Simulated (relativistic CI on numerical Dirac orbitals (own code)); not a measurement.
Pa¹²⁺: sensitivity of the levels to the model

Base calculation: Dirac-Coulomb-Breit CI, orbitals from a KLI potential per configuration, a model potential for QED, unscaled Slater integrals.

Configuration list (outside the closed core [Xe] 4f14): 5d10.6s, 5d10.6p, 5d10.5f, 5d10.6d, 5d9.6s.5f, 5d10.6f, 5d9.6s2, 5d10.6g, 5d10.7s, 5d9.6s.6p, 5d10.7p, 5d9.6s.5g. Double excitations out of closed p, d and f shells are left out; levels of such configurations are missing from the list, as are those of other unlisted configurations, and high levels can miss mixing partners.

Variants: (1) P86 correlation estimate; (2) Breit term removed; (3) non-relativistic limit. Shifts of the energy above 5d10.6s 2S_1/2, in cm⁻¹, for the lowest level and the first level of each name with at least 55 % of one term (blank where a level changes its place among those of its configuration and J or its character, or is not in the variant):

| Level | Base | Δ(1) | Δ(2) | Δ(3) |
| --- | --- | --- | --- | --- |
| 5d10.6s 2S_1/2 | 0 | 0 | 0 | 0 |
| 5d10.6p 2P°_1/2 | 169464 | +2322 | -928 | -29021 |
| 5d10.6p 2P°_3/2 | 278189 | +2323 | +248 | -137746 |
| 5d10.5f 2F°_5/2 | 285808 | -3590 | +1594 | -190376 |
| 5d10.5f 2F°_7/2 | 293125 | -3590 | +1959 | -197693 |
| 5d9.6s2 2D_5/2 | 533936 | +5009 | -806 | +216074 |
| 5d10.6d 2D_3/2 | 535941 | +4191 | +690 | -146891 |
| 5d10.6d 2D_5/2 | 555289 | +4243 | +879 | -166238 |
| 5d9.6s2 2D_3/2 | 598443 | +5061 | +271 | +151567 |
| 5d10.7s 2S_1/2 | 692038 | +2506 | +683 | -89810 |
| 5d9.6s.6p 4F°_3/2 | 740546 | +6856 | -683 | +120453 |
| 5d10.7p 2P°_1/2 | 767462 | +2821 | +470 | -97705 |
| 5d9.6s.5f 4P°_1/2 | 769712 | +3422 | +464 | +14340 |
| 5d9.6s.5f 4P°_3/2 | 776392 | +2670 | +755 | +7659 |

At this charge transitions that keep the count of f electrons are usually good to a few per cent. Levels and lines within the n = 5 or 6 shells can be off by up to 10 % or somewhat more, and those that change n by about 2 %, since core polarisation is missing. Levels that differ in their count of f electrons can be misplaced by several ten thousand cm⁻¹, since the correlation energy of f electrons is missing or only estimated; rates across such gaps can be off by orders of magnitude.

Ionisation energy from one configuration of each of the two ions, the ground ones as tabulated or assumed: base 203.993 eV; P86 correlation estimate 204.959 eV; Breit term removed 204.15 eV. The NIST ASD value (theoretical) is 203 ± 3 eV.

LS names give the leading component of a level, which can be under half, so a name can repeat, a term be missing and a line seem to break the LS rules.

Timing: 4 timed runs behind this needed 0.6 to 0.82 s of wall time each, on one thread of Intel Xeon 6975P-C (Granite Rapids). The hosts were shared with other jobs, which can slow a run.
